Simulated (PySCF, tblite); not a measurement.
Isomers of C4H8F3NSi2, one GFN2-xTB conformer each. Single-point energies are computed at PBE0/pcSseg-1 (PySCF, gas phase, no added dispersion term), electronic only.

Question: Rank them by PBE0/pcSseg-1 energy, lowest first (kcal/mol).
A. `[CH:1]#[C:2][CH2:3][NH:4][SiH2:5][SiH2:6][C:7]([F:8])([F:9])[F:10]` with C2–C3–N4–Si5 153°, C3–N4–Si5–Si6 -171°, N4–Si5–Si6–C7 -170°
B. `[CH:1]#[C:2][SiH2:3][CH2:4][NH:5][SiH2:6][C:7]([F:8])([F:9])[F:10]` with C2–Si3–C4–N5 55°, Si3–C4–N5–Si6 144°, C4–N5–Si6–C7 -176°
C. `[CH:1]#[C:2][CH2:3][SiH2:4][NH:5][SiH2:6][C:7]([F:8])([F:9])[F:10]` with C2–C3–Si4–N5 178°, C3–Si4–N5–Si6 180°, Si4–N5–Si6–C7 -11°

Answer: C (0.0), B (17.6), A (28.7).

As drawn, the highest has an Si–Si bond, which the lowest lacks. GFN2-xTB itself gives, in the same order: 0.0, 21.4, 23.9. Both levels put the same isomer lowest; measured from each level's own lowest isomer, the values differ by up to 4.8 kcal/mol (C#CCN[SiH2][SiH2]C(F)(F)F: 23.9 against 28.7).

Which frontier levels, dipoles and rotational constants go with these structures?

```json
{"SMILES": "C#CC[SiH2]N[SiH2]C(F)(F)F", "HOMO (eV, PBE0/pcSseg-1)": "-7.62", "LUMO (eV)": "-0.13", "dipole (D)": "3.34", "A, B, C (MHz)": "2211, 413.8, 375.7"}
{"SMILES": "C#C[SiH2]CN[SiH2]C(F)(F)F", "HOMO (eV, PBE0/pcSseg-1)": "-7.07", "LUMO (eV)": "-0.43", "dipole (D)": "3.07", "A, B, C (MHz)": "1639, 439.9, 384.2"}
{"SMILES": "C#CCN[SiH2][SiH2]C(F)(F)F", "HOMO (eV, PBE0/pcSseg-1)": "-7.35", "LUMO (eV)": "-1.01", "dipole (D)": "3.39", "A, B, C (MHz)": "2917, 321.0, 308.6"}
```

What happens when harmonic zero-point energies from GFN2-xTB frequencies are added?

```tsv
SMILES	ZPE (kcal/mol)	electronic (kcal/mol)	with ZPE (kcal/mol)
C#CC[SiH2]N[SiH2]C(F)(F)F	67.4	0.0	0.0
C#C[SiH2]CN[SiH2]C(F)(F)F	67.4	17.6	17.7
C#CCN[SiH2][SiH2]C(F)(F)F	67.5	28.7	28.8
```

The zero-point energies span 0.1 kcal/mol. The order is unchanged.

Wall times with 18 atoms in the input: PBE0/pcSseg-1 NMR shielding in PySCF (3 runs), 72 to 86 s each. They ran on one thread of Arm Neoverse N1 or Arm Neoverse V1. The hosts were shared with other jobs.
